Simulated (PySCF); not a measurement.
Ionisation energy of At⁴⁵⁺ by level of theory

At⁴⁵⁺ [Kr] 4d4 (5D) → At⁴⁶⁺ [Kr] 4d3 (4F), as a difference of total energies. Computed with PySCF 2.14 in an uncontracted even-tempered set (18 s from 5.4 bohr⁻², ratio 2.5; 14 p from 7 bohr⁻², ratio 2.5; 9 d from 7 bohr⁻², ratio 2.5; 4 f from 30 bohr⁻², ratio 2.7; 3 g from 45 bohr⁻², ratio 2.7), with scalar relativity by spin-free X2C-1e. The calculations carry no spin-orbit coupling.

```tsv
method	ionisation energy (eV)
UHF	2355.3
TPSSh	2356.0
M06-2X	2357.8
```

Spin-orbit coupling is strong in these open shells (close to jj coupling). The scalar numbers leave it out and a first-order estimate fails, so it can dominate the gap to the real levels.

Breit and QED terms and the two-electron picture change are absent.

For comparison: 2373 ± 4 eV (theoretical estimate listed by NIST; NIST Atomic Spectra Database, ionization energies).
